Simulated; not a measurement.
The numbers below are computed, except where a source is named.
Ds I, configuration [Rn] 5f14 6d9 7s1 (a chosen configuration; the ground configuration is not known). Level of theory: scalar-relativistic Kohn-Sham, PBEsol, spin-polarised, spherical densities, finite nucleus; open shells are filled with parallel spins first (spin-orbit coupling, left out, can overturn this in heavy ions); Fermi nuclear charge, rms radius 6.05 fm (estimated from 0.836 A^(1/3) + 0.57 fm); hard spherical wall at 20 bohr (a radial shooting solver on a logarithmic mesh with Libxc functionals).

Normalised radial functions P(r) = r R(r), r in bohr:

```
   r/bohr * 6p down, o 7s down (the largest magnitude, 1.09, reaches the edge; | marks zero, & curves that meet)
  0.00159                             *o
 0.002548                             |*o
 0.004086                             |&
 0.006498                             |o*
  0.01042                             o   *
   0.0167                            o|    *
  0.02656                           o |    *
  0.04258                            o|*
  0.06827                       *     |  o
   0.1086                        *    |o
   0.1741                         o   |       *
   0.2791                             | o*
   0.4439              *              |   o
   0.7116                     o       |       *
    1.141                             o                          *
    1.814                             |            *  o
    2.909                             | *            o
    4.663                             *     o
    7.417                             *o
```

6p down: eigenvalue -52.447 eV, 4 radial nodes at r = 0.0465, 0.132, 0.295, 0.636 bohr, <r> = 1.23 bohr, 90 % of the charge inside 1.76 bohr. 7s down (empty): eigenvalue -7.427 eV, 6 radial nodes at r = 0.0106, 0.0462, 0.120, 0.260, 0.529, 1.15 bohr, <r> = 2.66 bohr, 90 % of the charge inside 3.95 bohr.

The run behind this needed 0.57 s (wall time) on one thread (processor not recorded).
